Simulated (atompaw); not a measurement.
# Building the PAW (atompaw) potential for Ac (Z = 89) (PBEsol, scalar-relativistic).

| Quantity | Value |
| --- | --- |
| Element | actinium |
| Generator | atompaw 4.2.0.5 |
| Type | PAW |
| Functional | PBEsol |
| Relativity | scalar-relativistic |
| Frozen core | [Xe] 4f14 5d10 |
| Valence charge | 11 |
| Reference configuration | 6s2 6p6 6d1 7s2 7p0 |
| Partial waves | 6s (bound): rc 2.75 bohr; 7s (bound): rc 2.30 bohr; 6p (bound): rc 2.25 bohr; 7p (bound, empty): rc 3.00 bohr; 6d (bound): rc 3.00 bohr; 6d channel at 0.3 Ry: rc 3.00 bohr; 5f channel at 0.05 Ry: rc 3.00 bohr |
| Local potential | bessel scheme, radius 2.85 bohr |
| Core correction | smooth core density matched at 2.10 bohr |
| Augmentation charge | besselshape compensation charge, radius 1.40 bohr; PAW radius 3.00 bohr; waves and projectors: custom polynom vanderbiltortho |

Poles of the logarithmic derivatives, all-electron (AE) and pseudo (PS). s: poles at -2.9, 3.0 (AE) and -2.9, 2.4 (PS) Ry. p: poles at -1.1, 4.8 (AE) and -1.1, 4.7 (PS) Ry. d: poles at 1.1 (AE) and 1.1 (PS) Ry. f: poles at 0.3, 4.3 (AE) and 0.3 (PS) Ry. Test radius 3.01 bohr.

- Cutoffs needed: 10 Ry and 18 Ry (the cutoffs (Ry, on a coarse ladder) from which the occupation-weighted sum of valence levels, in a spherical-Bessel basis at the reference potential, stays within 10 and 1 mRy of its value at 400 Ry)
- Ghost test: no extra level below or beside the all-electron valence levels (s, p, d, f tested) (spherical-Bessel basis up to 400 Ry, 20 bohr box)
- Lowest eigenvalue of the overlap operator: 0.39 (s channel)
- Overlap eigenvalues printed by atompaw (projector basis): 0.343, 0.397, 0.825, 1.74, 9.64, 307, 762
- Warning: the pseudo core plus compensation charge is negative at some radii, so no UPF file was written
- Share of each valence orbital outside the PAW sphere: 6s 1 %, 7s 84 %, 6p 7 %, 7p 96 %, 6d 58 %

Cost: the atompaw run behind this took 34 s of wall time on one thread (processor not recorded).
